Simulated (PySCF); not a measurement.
# Vertical excitation energies

Species: [NiCl(CO)3]-, C₃ClNiO₃ (charge -1 and singlet state).
Structure used (PBE0-D3(BJ)/def2-SVP), in Å, numbered top down from 1:
```xyz
8
C3ClNiO3 angstrom
Ni     0.0147    0.0037    0.0767
Cl    -0.1887    0.2477    2.3666
C      1.7628   -0.1034   -0.1883
O      2.9038   -0.1822   -0.3309
C     -0.7627    1.4788   -0.5282
O     -1.2732    2.4553   -0.8649
C     -0.8693   -1.5010   -0.2302
O     -1.4492   -2.4846   -0.3846
```

Computed, not measured: TDDFT CAM-B3LYP/def2-SVPD, vertical, gas phase, core orbitals frozen in the response in PySCF. The geometry's basis has no diffuse functions, a weakness for an anion.

| state | E (eV) | E (kJ/mol) | λ (nm) | f | \|μ\| (D) | main configurations (H = HOMO, L = LUMO) |
| --- | --- | --- | --- | --- | --- | --- |
| S1 | 3.52 | 340 | 351.8 | 0.0005 | 0.19 | H→L (74%) |
| S2 | 3.54 | 341 | 350.6 | 0.0004 | 0.17 | H-1→L (73%) |
| S3 | 4.08 | 394 | 304.0 | 0.101 | 2.55 | H-2→L (71%) |
| S4 | 4.13 | 398 | 300.2 | 0.0001 | 0.10 | H→L+2 (42%), H-1→L+3 (31%) |
| S5 | 4.17 | 403 | 297.1 | 0.0012 | 0.27 | H-2→L+2 (70%) |
| S6 | 4.19 | 404 | 295.9 | 0.0005 | 0.17 | H-2→L+3 (70%) |
| S7 | 4.38 | 422 | 283.2 | 0.015 | 0.94 | H-1→L+2 (28%), H→L+3 (26%), H-2→L+4 (10%) |
| S8 | 4.38 | 423 | 282.9 | 0.015 | 0.96 | H-1→L+3 (34%), H→L+2 (24%), H-2→L+5 (10%) |
| S9 | 4.46 | 430 | 278.1 | 0.015 | 0.96 | H→L+3 (28%), H-1→L+2 (25%) |
| S10 | 4.66 | 449 | 266.3 | 0.0000 | 0.02 | H→L+4 (38%), H-1→L+5 (29%) |
| S11 | 4.73 | 456 | 262.3 | 0.0003 | 0.12 | H-3→L (57%), H-5→L (13%), H-6→L (9%) |
| S12 | 4.74 | 457 | 261.6 | 0.0003 | 0.12 | H-4→L (56%), H-6→L (13%), H-5→L (10%) |
| S13 | 4.85 | 468 | 255.4 | 0.0017 | 0.31 | H→L+5 (19%), H-1→L+4 (16%), H-1→L+5 (12%) |
| S14 | 4.86 | 469 | 255.0 | 0.0000 | 0.04 | H-1→L+5 (23%), H→L+4 (18%), H→L+5 (12%) |

Triplets, Tamm–Dancoff:

```csv
state,E (eV),λ (nm),"main configurations (H = HOMO, L = LUMO)"
T1,2.99,415.1,H-2→L (77%)
T2,3.15,393.8,H→L (76%)
T3,3.17,391.7,H-1→L (76%)
T4,3.65,339.7,"H-1→L+2 (33%), H→L+3 (26%), H-4→L+2 (9%)"
```

The lowest singlet lies at 3.52 eV (352 nm, ultraviolet) and is very weak; its leading configuration is HOMO→LUMO (74%). The strongest level in the table is S3 at 4.08 eV (304 nm, f = 0.101). S7/S8 and S13/S14 lie within about 0.01 eV of each other in each set. Löwdin shares by element: HOMO (one of a set within 0.03 eV) chlorine 51%, nickel 35%; LUMO nickel 34%, carbon 19% or more, chlorine 13% (atoms not listed hold the other 34%). The listed states span 1.34 eV, and the widest gap between neighbours is 0.54 eV (S2 to S3). The oscillator strengths of these states sum to 0.151; summed over the whole spectrum of an exact calculation they would give the number of electrons, 88 (Thomas–Reiche–Kuhn). Weighted by f, the mean energy of these states is 4.19 eV. No computed singlet lies in the visible range (380 to 750 nm); the lowest, at 352 nm, stands 0.26 eV above its violet end (3.26 eV); a Tamm–Dancoff triplet lies at 415 nm, without intensity as long as spin–orbit coupling is left out. No detachment energy is given for this anion; states above it aren't bound, and a finite basis only mimics them. Orbitals of the list HOMO-3 to LUMO+2 that lie within 0.01 eV of each other are written together with a slash and their weights summed (≥ marks a lower bound); for degenerate orbitals outside that list single weights are arbitrary. The window holds the lowest 15 singlets. The highest level found (4.88 eV, f 0.016 so far) is left out, since the window may have cut off a degenerate partner.

The run took 65 s wall (with the writing of density and orbital grids) on one thread, Arm Neoverse V2 (aarch64), shared host with 32 logical CPUs at a one-minute load of 30, and the process peaked at 0.87 GiB of memory.
